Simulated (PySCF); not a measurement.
Magnetic shielding above rings: a mixed set.

Probes without a nucleus sit at each ring's centroid and 1 Å off its mean plane on both sides; NICS is minus the shielding there, NICSzz its component along the normal. Level: GIAO PBE0/pcSseg-1 (PySCF, non-relativistic, gas phase) on the GFN2-xTB geometries, one conformer each. Atom numbers follow the mapped SMILES.

Question: Order these rings by mean NICS(1)zz, lowest (most negative) first (ppm).
A. ring C3–C4–C5–C9 in `[CH3:1][O:2][C@H:3]1[CH2:4][C@@H:5]([C:6](=[O:7])[Cl:8])[CH2:9]1`
B. ring Si4–C5–Si6–S7 in `[SiH3:1][O:2][SiH2:3][Si@@H:4]1[CH2:5][SiH2:6][S:7]1`
C. ring C4–C5–O6–C7–C8–O9 in `[CH2:1]=[CH:2][CH2:3][C:4]1=[CH:5][O:6][CH:7]=[CH:8][O:9]1`
D. ring C3–C5–C6–O7–C8–C9 in `[N:1]#[C:2][C:3]1([F:4])[CH:5]=[CH:6][O:7][CH:8]=[CH:9]1`
E. ring C4–C5–C6–C7–C8–C9 in `[F:1][C:2]1([F:3])[c:4]2[cH:5][cH:6][cH:7][cH:8][c:9]21`
F. ring C2–C3–C5–P7–C9 in `[CH3:1][c:2]1[c:3]([F:4])[c:5]([CH3:6])[p:7]([CH3:8])[c:9]1[F:10]`
G. ring C3–C4–C5–C6–C7–O9 in `[CH3:1][CH2:2][c:3]1[cH:4][cH:5][cH:6][c:7](=[O:8])[o:9]1`

Answer: E (-29.5), G (-6.8), F (-5.2), D (-3.0), A (2.8), B (7.6), C (20.9).

```csv
SMILES,ring,NICS(0),NICS(1),NICS(1)zz,HOMA,rms pucker (Å),ring atoms with four or more neighbours
FC1(F)c2ccccc21,6-membered carbocycle; formal bonds all aromatic,-8.3,-11.8,-29.5,0.95,0.00,0
CCc1cccc(=O)o1,6-membered ring with O; bonds drawn aromatic by RDKit's count,-1.1,-4.1,-6.8,0.21,0.00,0
Cc1c(F)c(C)p(C)c1F,5-membered ring with P; bonds drawn aromatic by RDKit's count,-7.1,-4.9,-5.2,-0.14,0.04,0
N#CC1(F)C=COC=C1,"6-membered ring with O; formal bonds 2 double, 4 single",-1.2,-3.2,-3.0,–,0.01,1
CO[C@H]1C[C@@H](C(=O)Cl)C1,4-membered carbocycle; formal bonds all single,-2.9,-1.7,2.8,–,0.07,4
[SiH3]O[SiH2][Si@@H]1C[SiH2]S1,4-membered ring with S and 2 Si; formal bonds all single,-0.8,-0.5,7.6,–,0.01,3
C=CCC1=COC=CO1,"6-membered ring with 2 O; formal bonds 2 double, 4 single",8.3,5.2,20.9,-0.97,0.02,0
```

NICS(0) gives another order. The isotropic NICS(1) gives another order. Over the 4 rings with a HOMA value its correlation coefficient with NICS(1)zz is -0.99. HOMA uses Krygowski's 1993 parameters; it is left out where a ring has a four-coordinate atom, a triple bond, no multiple bond or a kind of bond without parameters. NICS(1) and NICS(1)zz are means over the two faces.

Cost: 7 timed runs behind this (PBE0/pcSseg-1 NMR shielding; inputs of 13 to 19 atoms) took 22 s to 2 min of wall time each (median 31 s), on one thread of various Arm Neoverse and Intel Xeon processors (where recorded). Some hosts were shared, so the times are rough.
